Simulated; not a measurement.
`[NH2][Al]([F])[SiH3]` + `[CH3][InH][CH2]Br` → `[NH2][Al]([F])[Br]` + `[CH3][InH][CH2][SiH3]`  (redistribution)

Computed with an electronic-structure code on PBE0-D4/def2-TZVP structures; ΔE is electronic, products minus reactants. CCSD(T)/CBS is the MP2 limit (def2-TZVPP, def2-QZVPP) plus CCSD(T) − MP2 in def2-TZVPP, frozen cores. DFT in def2-TZVPP. B3LYP here is the variant with VWN-RPA as its local correlation; programs differ in this. Elements past krypton have def2 core potentials. For Br, In outer-core shells are correlated without core-valence functions, which leaves a few kJ/mol of doubt a bond. Scalar relativity is left out up to krypton. Each species was taken in one conformer, which may not be the lowest. Close contacts that the SMILES don't draw, and that count in the energies: Br···In 3.07 Å in `[CH3][InH][CH2]Br`.

CCSD(T)/CBS gives -211.5 kJ/mol.

Problem. Another level gave -209.9 kJ/mol. Which?
A. SCS-MP2/def2-TZVPP
B. PBE/def2-TZVPP
C. B3LYP/def2-TZVPP
D. CCSD(T)/def2-TZVPP

Solution. D. CCSD(T)/def2-TZVPP -209.9, SCS-MP2/def2-TZVPP -219.1, PBE -187.7, B3LYP -203.2 kJ/mol.

Largest T1 diagnostic among the species: 0.013.

From PBE to PBE0 (25 % exact exchange), in def2-TZVPP and without D4, ΔE moves by −14.0 kJ/mol. In def2-TZVPP, CCSD(T) changes the Hartree–Fock value by +18.5 kJ/mol (the triples alone add +3.6 kJ/mol) and MP2 changes it by +4.3 kJ/mol.

CCSD(T)/CBS has its own doubt, a few kJ/mol and more with outer-core shells, so smaller differences from it don't rank the levels.

Wall times of runs on species here (6 to 13 atoms): PBE0-D4/def2-TZVPP single point (4 runs), 2.7 to 4.2 s each on 2 to 4 threads; MP2/def2-QZVPP single point (4 runs), 14 to 33 s each on 2 to 4 threads; PBE0-D4/def2-TZVP vibrational analysis (2 runs), 84 s to 2.1 min each on 2 threads; CCSD(T)/def2-TZVPP single point (4 runs), 61 s to 5.3 min each on 2 to 4 threads. They ran on Arm Neoverse V1 or Arm Neoverse V2 (where recorded). Some hosts were shared, and the program was a development build.
